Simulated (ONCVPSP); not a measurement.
## Building the ONCV potential for osmium (Os) (LDA (Perdew-Wang 92), scalar-relativistic).

- Element: Os
- Generator: ONCVPSP 4.0.1
- Type: optimised norm-conserving Vanderbilt (ONCV)
- Functional: LDA (Perdew-Wang 92)
- Relativity: scalar-relativistic
- Frozen core: [Xe] 4f14
- Valence charge: 8
- Reference configuration: 5d6 6s2
- Partial waves: 6s: rc 1.95 bohr, ncon 3, nbas 6, qcut 3.3 1/bohr, 2 projectors, debl 3.9 Ha; p scattering state at 0.18 Ha: rc 2.00 bohr, ncon 4, nbas 7, qcut 4.4 1/bohr, 1 projector; 5d: rc 2.40 bohr, ncon 4, nbas 9, qcut 6.4 1/bohr, 2 projectors, debl 0.5 Ha
- Local potential: polynomial inside 1.55 bohr (lpopt 4, dvloc0 0 Ha)
- Core correction: Teter function, fcfact 4, rcfact 1.6

All-electron outer shells of the reference configuration (LDA (PZ), scalar-relativistic, ld1.x):

```
shell  level (eV)  outermost node (bohr)  outermost maximum (bohr)
   5p      -51.05                   0.55                      1.03
   5d       -6.46                   0.60                      1.36
   6s       -6.39                   1.20                      2.48
```

(1) Is a potential produced?

Results:

(1) No. ONCVPSP 4.0.1 stopped with "optimize: ERROR ps0norm > uunorm, code will stop": the continuity conditions at rc already need more norm inside rc than the all-electron wave has, so norm conservation cannot be met. It happened in the p channel.

Run time: the ONCVPSP run behind this lasted 0.6 s of wall time on one thread (processor not recorded).
